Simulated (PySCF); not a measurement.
States of one metal complex from SC-NEVPT2 in the d shell, PySCF, above the ground state:

```tsv
2S+1	degeneracy	energy / cm⁻¹	f (electric dipole)
2	1	0	–
2	1	7076	1.8e-07
2	2	16967	1.8e-03
2	1	18011	0
```

Which of these complexes, all computed at model or optimised geometries, gave the data?
A. [Cu(NCH)5]2+ (d9, square pyramidal)
B. [Cu(NH3)4]2+ (d9, tetrahedral)
C. V(OH)4 (d1, tetrahedral)
D. [TiCl5]2- (d1, trigonal bipyramidal)

C. V(OH)4 (d1, tetrahedral) has 2B (from 2E), then 2A (from 2E) at 7076, 2E (from 2T2) at 16967 cm⁻¹ (NEVPT2). The others: [TiCl5]2- (d1, trigonal bipyramidal) has 2A'', then 2A'' at 493, 2A' at 4030 cm⁻¹ (NEVPT2); [Cu(NH3)4]2+ (d9, tetrahedral) has 2T2, then 2E at 5274 cm⁻¹ (NEVPT2); [Cu(NCH)5]2+ (d9, square pyramidal) has 2B1, then 2A1 at 6084, 2B2 at 9440 cm⁻¹ (NEVPT2).

On V(OH)4: Charge-transfer states lie outside this active space and may come lower than some of these levels. NEVPT2 lifts 2A (from 2E) from 5313 to 7076 cm⁻¹; on the d shell alone such lifts tend to overshoot. An active orbital has only 0.75 squared overlap with the free ion's shell, so the metal shell alone is a small active space here. NEVPT2 on the d shell alone tends to put d–d bands too high for such charged or covalently bound ions.

Time and hardware: 4 timed runs behind this (inputs of 6 to 17 atoms) took 5.4 to 25 s of wall time each, on one thread of Arm Neoverse V1. The hosts were shared with other jobs.
